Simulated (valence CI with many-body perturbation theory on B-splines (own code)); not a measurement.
## E1 transitions of Ra⁵⁺

Computed by valence CI with perturbative core correlation (CI+MBPT): five valence electrons over a frozen Dirac-Fock core [Xe] 4f14 5d10, a basis of 11 s, 11 p, 10 d, 8 f, 5 g, 2 h functions for each j, with the one-electron correlation potential Σ1, the two-electron term Σ2, the three-electron term Σ3, Breit, model QED; selected CI, second order for the rest, scaled by the run's own slope (own B-spline code, finite nucleus).

With an open or low-lying f shell, different configurations can be misplaced against each other by up to about 5,000 cm⁻¹. No measured levels were compared; by estimate levels hold to about 250 cm⁻¹ or 0.2 % of their energy and the worst to 1 %, as in measured heavy ions of charge 2 to 7; those with d or f electrons hold less well. Among the levels kept, up to 2000 cm⁻¹ of a level comes from second order outside the variational space, and about a tenth of that is noise between levels of different J, which matters for small intervals. The list stops below the first excitations out of the core.

Lines 201 to 250 of 596 in falling wavelength, among levels below 44.402 eV, chosen from the strongest by gf and those to the six lowest levels. Wavelengths and rates use the calculated energies, so an error of 400 cm⁻¹ moves a line at 1248 Å by 0.5 % and its rate by three times that or more. Electric multipoles are in the length gauge, E1 and E2 with the static RPA response of the core. Weak lines are less certain than strong ones. Lines between different terms over intervals too small for the method are left out, as are lines whose strength nearly cancels. Where a level lies close to another of its J and parity, the split of strength between their lines is uncertain.

Levels are named by their leading jj configuration (3d3/2^4 stands for four electrons in 3d with j = 3/2), which in mixed levels can hold well under half, so a name can repeat and another be missing. Letters in brackets count levels of one name in rising energy.

| λ vac (Å) | Upper | Lower | A (s⁻¹) | log gf | Branch % |
| --- | --- | --- | --- | --- | --- |
| 1248 | (5f5/2 6s^2 6p3/2^2) J=3/2 | (6s^2 6p1/2^2 6d5/2) J=5/2 | 1.59e+08 | -0.83 | 32.6 |
| 1246 | (6s^2 6p1/2^2 7p1/2) J=1/2 | (6s^2 6p1/2^2 6d3/2) J=3/2 | 1.88e+09 | -0.06 | 80.6 |
| 1245 | (6s^2 6p1/2 6p3/2 7p3/2) J=3/2 [a] | (6s^2 6p1/2 6p3/2 6d3/2) J=3/2 [b] | 1.29e+08 | -0.92 | 3.8 |
| 1245 | (6s^2 6p1/2 6p3/2 7p3/2) J=1/2 [a] | (6s^2 6p1/2 6p3/2 6d3/2) J=1/2 [b] | 3.27e+08 | -0.82 | 9.0 |
| 1243 | (6s^2 6p1/2 6p3/2 7p1/2) J=1/2 | (6s^2 6p1/2 6p3/2 6d3/2) J=3/2 [a] | 8.05e+08 | -0.43 | 33.4 |
| 1233 | (6s^2 6p1/2 6p3/2 7p3/2) J=1/2 [b] | (6s^2 6p1/2 6p3/2 6d5/2) J=3/2 [b] | 1.45e+08 | -1.18 | 5.3 |
| 1230 | (6s^2 6p1/2 6p3/2 7p3/2) J=3/2 [a] | (6s^2 6p1/2 6p3/2 6d3/2) J=1/2 [b] | 5.74e+07 | -1.28 | 1.7 |
| 1229 | (6s^2 6p1/2^2 7p3/2) J=3/2 | (6s^2 6p1/2^2 6d5/2) J=5/2 | 9.72e+08 | -0.06 | 31.8 |
| 1220 | (6s^2 6p1/2 6p3/2 7p3/2) J=5/2 [a] | (6s^2 6p1/2 6p3/2 6d3/2) J=5/2 [b] | 2.03e+08 | -0.57 | 5.3 |
| 1218 | (6s^2 6p1/2 6p3/2 7p1/2) J=5/2 | (6s^2 6p1/2 6p3/2 6d3/2) J=7/2 | 7.79e+08 | 0.02 | 32.6 |
| 1214 | (6s^2 6p1/2^2 6f7/2) J=7/2 | (6s^2 6p1/2 6p3/2 6d5/2) J=5/2 [b] | 3.63e+07 | -1.19 | 0.6 |
| 1211 | (6s^2 6p1/2 6p3/2 7p1/2) J=3/2 [a] | (6s^2 6p1/2 6p3/2 6d3/2) J=3/2 [a] | 4.54e+08 | -0.40 | 19.5 |
| 1206 | (6s^2 6p1/2^2 6f5/2) J=5/2 | (6s^2 6p1/2 6p3/2 6d5/2) J=7/2 [b] | 5.28e+08 | -0.16 | 10.5 |
| 1205 | (6s^2 6p1/2 6p3/2 7p1/2) J=3/2 [a] | (6s^2 6p1/2 6p3/2 6d3/2) J=5/2 [a] | 1.10e+09 | -0.02 | 47.1 |
| 1204 | (6s^2 6p1/2 6p3/2 7p1/2) J=3/2 [b] | (6s^2 6p1/2 6p3/2 6d5/2) J=5/2 [a] | 8.62e+07 | -1.13 | 3.6 |
| 1198 | (6s^2 6p1/2^2 6f7/2) J=7/2 | (6s^2 6p1/2 6p3/2 6d5/2) J=7/2 [b] | 2.42e+07 | -1.38 | 0.4 |
| 1191 | (6s^2 6p1/2 6p3/2 7p3/2) J=5/2 [b] | (6s 6p1/2 6p3/2^3) J=3/2 [a] | 4.02e+07 | -1.29 | 0.7 |
| 1182 | (6s^2 6p1/2 6p3/2 7p3/2) J=3/2 [b] | (6s^2 6p1/2 6p3/2 6d3/2) J=3/2 [b] | 1.73e+08 | -0.84 | 4.9 |
| 1180 | (6s^2 6p1/2 6p3/2 7p3/2) J=3/2 [a] | (6s^2 6p1/2 6p3/2 6d3/2) J=5/2 [b] | 7.80e+07 | -1.19 | 2.3 |
| 1165 | (5f7/2 6s 6p1/2^2 6p3/2) J=5/2 [b] | (6s^2 6p1/2^2 7p3/2) J=3/2 | 5.46e+07 | -1.18 | 1.4 |
| 1155 | (6s^2 6p1/2^2 8s) J=1/2 | (6s^2 6p1/2^2 7p1/2) J=1/2 | 1.12e+09 | -0.35 | 12.6 |
| 1153 | (6s^2 6p1/2^2 6f5/2) J=5/2 | (6s 6p1/2 6p3/2^3) J=3/2 [a] | 4.40e+07 | -1.28 | 0.9 |
| 1151 | (6s^2 6p1/2 6p3/2 6d5/2) J=7/2 [b] | (5f5/2 6s^2 6p1/2^2) J=5/2 | 7.83e+06 | -1.90 | 0.1 |
| 1145 | (6s^2 6p1/2 6p3/2 7p3/2) J=7/2 | (6s^2 6p1/2 6p3/2 6d3/2) J=5/2 [b] | 3.77e+07 | -1.23 | 0.9 |
| 1142 | (6s^2 6p1/2 6p3/2 7p1/2) J=5/2 | (6s^2 6p1/2 6p3/2 6d3/2) J=5/2 [a] | 3.57e+08 | -0.38 | 15.0 |
| 1137 | (6s^2 6p1/2 6p3/2 6d5/2) J=5/2 [b] | (5f5/2 6s^2 6p1/2^2) J=5/2 | 1.12e+06 | -2.89 | 0.0 |
| 1110 | (6s^2 6p1/2 6p3/2 7p3/2) J=5/2 [b] | (6s^2 6p1/2 6p3/2 6d3/2) J=5/2 [b] | 1.05e+08 | -0.93 | 1.9 |
| 1110 | (6s^2 6p1/2 6p3/2 7p3/2) J=5/2 [a] | (6s^2 6p1/2 6p3/2 6d5/2) J=5/2 [a] | 5.35e+07 | -1.23 | 1.4 |
| 1095 | (6s^2 6p1/2 6p3/2 7p3/2) J=7/2 | (6s^2 6p1/2 6p3/2 6d5/2) J=9/2 | 1.54e+09 | 0.34 | 37.9 |
| 1086 | (6s^2 6p1/2 6p3/2 7p3/2) J=5/2 [a] | (6s^2 6p1/2 6p3/2 6d5/2) J=7/2 [a] | 1.19e+09 | 0.10 | 31.3 |
| 1082 | (6s^2 6p1/2 6p3/2 7p1/2) J=3/2 [b] | (6s^2 6p1/2 6p3/2 6d3/2) J=5/2 [a] | 9.88e+07 | -1.16 | 4.2 |
| 1080 | (6s^2 6p1/2 6p3/2 7p3/2) J=1/2 [b] | (6s^2 6p1/2 6p3/2 6d3/2) J=1/2 [b] | 1.69e+08 | -1.23 | 6.2 |
| 1076 | (6s^2 6p1/2 6p3/2 7p3/2) J=3/2 [a] | (6s^2 6p1/2 6p3/2 6d5/2) J=5/2 [a] | 7.52e+08 | -0.28 | 22.2 |
| 1071 | (6s^2 6p1/2^2 6f7/2) J=7/2 | (6s^2 6p1/2 6p3/2 6d3/2) J=5/2 [b] | 5.51e+07 | -1.12 | 0.8 |
| 1066 | (6s^2 6p1/2^2 6d3/2) J=3/2 | (6s^2 6p1/2 6p3/2^2) J=1/2 | 2.21e+06 | -2.82 | 0.6 |
| 1063 | (6s^2 6p1/2 6p3/2 7p3/2) J=5/2 [a] | (6s^2 6p1/2 6p3/2 6d3/2) J=7/2 | 8.97e+08 | -0.04 | 23.6 |
| 1063 | (5f7/2 6s 6p1/2^2 6p3/2) J=3/2 | (6s^2 6p1/2^2 7p1/2) J=1/2 | 1.96e+08 | -0.88 | 12.9 |
| 1051 | (6s^2 6p1/2 6p3/2 6d3/2) J=3/2 [a] | (6s^2 6p3/2^3) J=3/2 | 1.15e+06 | -3.12 | 0.1 |
| 1045 | (6s^2 6p1/2 6p3/2 6d5/2) J=5/2 [c] | (5f5/2 6s^2 6p1/2^2) J=5/2 | 1.10e+06 | -2.97 | 0.0 |
| 1045 | (5f5/2 6s^2 6p3/2^2) J=3/2 | (6s 6p1/2^2 6p3/2^2) J=5/2 | 1.21e+08 | -1.10 | 24.8 |
| 1031 | (6s^2 6p1/2^2 7p3/2) J=3/2 | (6s 6p1/2^2 6p3/2^2) J=5/2 | 7.43e+08 | -0.32 | 24.3 |
| 1029 | (6s^2 6p1/2 6p3/2 7p3/2) J=3/2 [b] | (6s^2 6p1/2 6p3/2 6d5/2) J=5/2 [a] | 3.57e+08 | -0.65 | 10.1 |
| 1027 | (6s^2 6p1/2 6p3/2 7p3/2) J=7/2 | (6s^2 6p1/2 6p3/2 6d5/2) J=7/2 [a] | 2.73e+08 | -0.46 | 6.8 |
| 1026 | (6s^2 6p1/2^2 6f7/2) J=7/2 | (6s^2 6p1/2 6p3/2 6d5/2) J=9/2 | 4.06e+08 | -0.29 | 6.2 |
| 1024 | (6s^2 6p1/2 6p3/2 6d5/2) J=3/2 [a] | (6s^2 6p3/2^3) J=3/2 | 5.54e+06 | -2.46 | 1.1 |
| 1018 | (6s^2 6p1/2 6p3/2 7p3/2) J=5/2 [b] | (6s^2 6p1/2 6p3/2 6d5/2) J=5/2 [a] | 2.11e+08 | -0.71 | 3.7 |
| 1016 | (6s^2 6p1/2 6p3/2 7p3/2) J=1/2 [a] | (6s^2 6p1/2 6p3/2 6d5/2) J=3/2 [a] | 1.05e+09 | -0.49 | 28.7 |
| 1006 | (6s^2 6p1/2 6p3/2 7p3/2) J=7/2 | (6s^2 6p1/2 6p3/2 6d3/2) J=7/2 | 1.46e+08 | -0.75 | 3.6 |
| 1006 | (6s^2 6p1/2 6p3/2 7p3/2) J=3/2 [a] | (6s^2 6p1/2 6p3/2 6d5/2) J=3/2 [a] | 1.11e+08 | -1.17 | 3.3 |
| 1005 | (6s^2 6p1/2 6p3/2 7p3/2) J=5/2 [a] | (6s^2 6p1/2 6p3/2 6d3/2) J=5/2 [a] | 9.94e+07 | -1.04 | 2.6 |

Cost: the calculation behind this needed 15 min of wall time on one thread of Intel Xeon at 2.3 GHz. The host was shared with other jobs, which can slow a run.
